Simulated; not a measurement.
Coulomb parameter of the 6d shell of the hassium ion Hs2+ in the model configuration [Rn] 5f14 6d3.5 7s1 7p1.5, as a second difference U = [E(n + 1) + E(n - 1) - 2 E(n)] / (1)^2 with all orbitals relaxed. "Bare": the charge of the atom changes with n. "Screened": the 7p shell takes up the change at fixed total charge, which measures U(6d,6d) + U(7p,7p) - 2 U(6d,7p). Method: scalar-relativistic Kohn-Sham, PBE, spin-unpolarised, spherical densities, finite nucleus; Fermi nuclear charge, rms radius 5.97 fm (estimated from 0.836 A^(1/3) + 0.57 fm); computed with a radial shooting solver on a logarithmic mesh with Libxc functionals.

| case | configuration | E - E(n) (eV) |
|---|---|---|
| start | [Rn] 5f14 6d3.5 7s1 7p1.5 | 0.000 |
| bare +1 | [Rn] 5f14 6d4.5 7s1 7p1.5 | -22.231 |
| bare -1 | [Rn] 5f14 6d2.5 7s1 7p1.5 | 32.932 |
| screened +1 | [Rn] 5f14 6d4.5 7s1 7p0.5 | -10.572 |
| screened -1 | [Rn] 5f14 6d2.5 7s1 7p2.5 | 12.125 |

U(bare) = 10.702 eV, U(screened by 7p) = 1.553 eV, against the Slater integral F0(6d,6d) = 13.555 eV with frozen orbitals.

Time and hardware: 5 timed runs behind this took 0.26 to 0.28 s of wall time each (median 0.27 s), on one thread (processor not recorded).
